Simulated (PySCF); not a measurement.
Orbital gap (eV) of eight silicon and germanium compounds: PBE beside PBE0, computed with PySCF for isolated molecules in the bases named; differences from unrounded values. The eight are the first of their class met in an unordered collection, after screening for sound electronic states; none was chosen by its value. Each molecule has one DFT geometry for both levels.

| molecule | basis | PBE0 | PBE | difference |
|---|---|---|---|---|
| CH₁₁N₃Si₂, SMILES C[Si@H](N)[SiH](N)N | def2-TZVP | 6.79 | 4.72 | -2.07 |
| Ge(H)(F)2(vinyl) (C2H4F2Ge), SMILES [CH]([GeH]([F])[F])=C | def2-TZVP | 7.58 | 5.42 | -2.15 |
| CH7FOSi2, SMILES O[Si@@H](F)C[SiH3] | def2-TZVP | 9.23 | 6.98 | -2.26 |
| CH₉NSi₄, SMILES [SiH3][SiH2][Si@H]1C=N[SiH2]1 | def2-TZVP | 5.38 | 3.07 | -2.31 |
| CH8FNSi2, SMILES [Si@@H](N[SiH3])(F)C | def2-TZVP | 8.11 | 5.89 | -2.22 |
| C₂H₁₀Si₂, SMILES C[SiH](C)[SiH3] | def2-TZVP | 8.12 | 6.20 | -1.92 |
| C2H7FSi2, SMILES F[SiH2]/C=C/[SiH3] | def2-TZVP | 6.95 | 4.87 | -2.08 |
| C₂H₈O₂Si, SMILES CO[SiH2]CO | def2-TZVP | 7.71 | 5.31 | -2.40 |

PBE lies below PBE0 in 8 and above it in 0 of the eight; the mean signed difference is -2.18 and the largest -2.40 eV.
